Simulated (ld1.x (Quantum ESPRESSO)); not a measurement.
**vanadium (V): PAW pseudisation with LDA (PZ), scalar-relativistic reference atom.**

ld1.x (Quantum ESPRESSO) 7.5 was run on this input:

```
&input
   title='V', zed=23., rel=1, dft='PZ', iswitch=3,
   config='[Ar] 3d4 4s1 4p0',
   nld=3, rlderiv=5.05, eminld=-2.0, emaxld=5.0, deld=0.02
 /
 &inputp
   pseudotype=3, lpaw=.true., tm=.true., lloc=-2, rcloc=1.00,
   nlcc=.true., new_core_ps=.true.,
   which_augfun='PSQ', rmatch_augfun_nc=.true.,
   file_pseudopw='V.UPF', file_wfcaegen='ae.wfc', file_wfcncgen='nc.wfc', file_beta='beta', file_chi='chi', file_wfcusgen='us.wfc'
 /
6
4S  1  0   1.00   0.00  2.30  2.85  0.0
4S  1  0   0.00   1.60  2.30  2.85  0.0
4P  2  1   0.00   0.00  4.20  4.65  0.0
4P  2  1   0.00   4.65  4.20  4.65  0.0
3D  3  2   4.00   0.00  0.95  1.30  0.0
3D  3  2   0.00   0.45  0.95  1.30  0.0
 &test
   configts(1)='3d4 4s1 4p0'
 /
```

Command:

```bash
ld1.x < V.in > V.out
```

Output (shortened: banner, matrices, multipoles, cross overlaps and the repeated all-electron block are left out):

```
[... start of the log left out ...]
     s(4S/4S) =  1.000000  <r> =   3.5345  <r2> =   14.5258  r(max) =   2.8634
     s(4P/4P) =  1.000000  <r> =   5.1404  <r2> =   31.4676  r(max) =   4.0129

     ------------------------ End of All-electron run ------------------------

     --------------------- Generating PAW atomic setup --------------------

      Generating local potential from pseudized AE potential:
      Matching radius rcloc =   1.0000
      Enforcing V''(0)=0 (lloc=-2)

      Local pseudo, rcloc= 0.990 Estimated cut-off energy=    31.67 Ry

      Computing core charge for nlcc:

       r > 1.42 : true rho core
      Core charge pseudized with two Bessel functions
      Integrated core pseudo-charge :   9.35
      Wfc-us  4S rcutus= 2.828  Estimated cut-off energy=     5.53 Ry
      Wfc-us  4S rcutus= 2.828  Estimated cut-off energy=    10.01 Ry
      Wfc-us  4P rcutus= 4.662  Estimated cut-off energy=     3.52 Ry
      Wfc-us  4P rcutus= 4.662  Estimated cut-off energy=     4.33 Ry
      Wfc-us  3D rcutus= 1.303  Estimated cut-off energy=    66.51 Ry
      Wfc-us  3D rcutus= 1.303  Estimated cut-off energy=    68.98 Ry

     Required augmentation: PSQ   radius:    4.650000

     Q pseudized with Bessel functions
     Expected ecutrho=     446.5914 due to l1=  2   l2=  2

 %%%%%%%%%%%%%%%%%%%%%%%%%%%%%%%%%%%%%%%%%%%%%%%%%%%%%%%%%%%%%%%%%%%%%%%%%%%%%%
     Error in routine new_paw_hamiltonian (1):
     negative rho
 %%%%%%%%%%%%%%%%%%%%%%%%%%%%%%%%%%%%%%%%%%%%%%%%%%%%%%%%%%%%%%%%%%%%%%%%%%%%%%

     stopping ...
```

The run stopped because the spherical valence density built from the smooth waves and the augmentation charge turned negative at some radius.

The run took about 0.13 s on one core of a shared server CPU.
